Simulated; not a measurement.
`CB(O)C(=N)S`, 12 atoms. The species carries charge 0 and has multiplicity 1. All runs use 4 threads of an AMD EPYC 7R43 on a shared host. Correlated methods freeze the cores.

Problem. Give the basis size and wall time and peak host memory of each of these runs. RKS PBE0-D4/def2-SVP energy; RHF-CCSD(T)/def2-SVP energy; RKS PBE0-D4/def2-QZVPP energy; RHF-CCSD(T)/def2-TZVPP energy; RKS ωB97M-V/def2-SVP energy; RKS SPW92 (LDA)/def2-TZVPP energy; RKS CAM-B3LYP-D4/def2-TZVPP energy; RHF-MP2/def2-QZVPP energy; RKS ωB97M-V/def2-QZVPP energy; direct RPA on PBE orbitals/def2-TZVPP energy; RKS PBE-QIDH (frozen core)/def2-TZVPP energy; RKS PBE0-D4/def2-TZVP relaxation (7 steps). (Best estimate.)

Solution. The calculation gave: Other jobs shared the machine, so times are rough.

```csv
level,job,functions,wall time,peak host memory (GiB)
RKS PBE0-D4/def2-SVP,energy,118,1.1 s,0.51
RKS SPW92 (LDA)/def2-TZVPP,energy,281,1.4 s,0.4
RKS ωB97M-V/def2-SVP,energy,118,3.5 s,0.51
RKS CAM-B3LYP-D4/def2-TZVPP,energy,281,3.9 s,0.88
RKS PBE-QIDH (frozen core)/def2-TZVPP,energy,281,6.5 s,0.85
direct RPA on PBE orbitals/def2-TZVPP,energy,281,7.5 s,0.86
RHF-CCSD(T)/def2-SVP,energy,118,8 s,0.68
RKS PBE0-D4/def2-QZVPP,energy,535,9 s,2.1
RKS ωB97M-V/def2-QZVPP,energy,535,19 s,2.6
RHF-MP2/def2-QZVPP,energy,535,27 s,4
RKS PBE0-D4/def2-TZVP,relaxation (7 steps),228,28 s,0.69
RHF-CCSD(T)/def2-TZVPP,energy,281,3.4 min,8.4
```
